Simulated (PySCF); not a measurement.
B(H)(F)2(HOMe) (CH5BF2O), SMILES CO.FBF (of its parts, which are bonded in the computed structure), neutral, multiplicity 1.

Geometry: PBE0-D3(BJ)/def2-SVP. The structure was generated by enumeration; whether it is a known compound was not checked.

Two levels are set side by side: TDA-PBE/def2-SVPD (PySCF) and TDA-ωB97X/def2-SVPD (PySCF). Vertical, same geometry. The lowest singlet is HOMO→LUMO 99 % with PBE and HOMO→LUMO 67 %, HOMO−1→LUMO 18 % with the other functional; states are paired by order. Differences are taken from unrounded values.

| quantity | TDA-ωB97X |
|---|---|
| lowest singlet excitation (eV) | 8.68 |
| lowest triplet excitation (TDA) (eV) | 8.38 |

Q: What does TDA-PBE give, and how far is it from TDA-ωB97X? (Estimate from the structure and the level; the computed values follow.)

A: 
```
quantity                              TDA-PBE  TDA-PBE minus TDA-ωB97X
------------------------------------  -------  -----------------------
lowest singlet excitation (eV)           6.49                    -2.19
lowest triplet excitation (TDA) (eV)     6.31                    -2.07
```

A lower first singlet is the usual sign of a functional without exact exchange. Differences between two approximate levels are no errors against the true value.

Rough cost on one machine, each run with all the roots and properties that it gave: TDA-ωB97X against TDA-PBE about 5 times.
